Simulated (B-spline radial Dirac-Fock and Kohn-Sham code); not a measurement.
## Auger decay of the L3 hole in Th³⁺

System: thorium as Th³⁺, [Rn] 5f1.

Input file task.json (cfg lists n, l and occupation; rrms is the nuclear radius in fm):

```json
{"items": [{
  "Z": 90,
  "q": 3,
  "cfg": [[1, 0, 2], [2, 0, 2], [2, 1, 6], [3, 0, 2], [3, 1, 6], [3, 2, 10], [4, 0, 2], [4, 1, 6], [4, 2, 10], [4, 3, 14], [5, 0, 2], [5, 1, 6], [5, 2, 10], [5, 3, 1], [6, 0, 2], [6, 1, 6]],
  "A": 232,
  "rrms": 5.7848,
  "do": ["binding", "quiet", "decay"],
  "holes": ["K", "L1", "L2", "L3", "M1", "M2", "M3", "M4", "M5", "N1", "N2", "N3", "N4", "N5", "N6", "N7"]
}]}
```

Launch: `python xray_run.py task.json out`

The computed values come from an atomic code on a B-spline grid: one-electron (LDA, Dirac) transition rates at Dirac-Fock energies. Kinetic energies are configuration averages from the vacuum level; the two-hole energies are estimated from single-hole states.

```tsv
transition	kinetic energy (eV)	width (meV)	share (%)
L3-M1M3	6954.2	136	3.0
L3-M2M3	7295.5	233	5.2
L3-M1M5	7658.2	33.6	0.8
L3-M2M5	8005.5	93.4	2.1
L3-M3M3	8082.9	265	5.9
L3-M3M4	8637.1	301	6.7
L3-M3M5	8802.3	389	8.7
L3-M4M4	9187.3	42.7	1.0
L3-M4M5	9345.8	824	18.4
L3-M5M5	9508.1	517	11.6
L3-M2N3	10415.6	39.4	0.9
L3-M3N1	10834.7	35.8	0.8
L3-M3N2	10992.3	55.5	1.2
L3-M3N3	11201.6	109	2.4
L3-M3N4	11454.4	67.0	1.5
L3-M3N5	11493.4	84.8	1.9
L3-M4N3	11760.1	46.6	1.0
L3-M5N3	11919.3	68.5	1.5
L3-M4N5	12052.6	129	2.9
L3-M5N4	12172.6	158	3.5
L3-M5N5	12212.6	187	4.2
L3-M5N6	12547.5	44.0	1.0
L3-M5N7	12558.9	38.1	0.9
L3-M5O5	12828.9	33.6	0.8
```

The listed channels hold 88 % of the non-radiative rate. Summed by principal shells, of 4.47 eV in all: LMM 64.1 %, LMN 27.0 %, LMO 4.8 %, LNN 2.6 %, LNO 1.0 %, LMP 0.4 %.
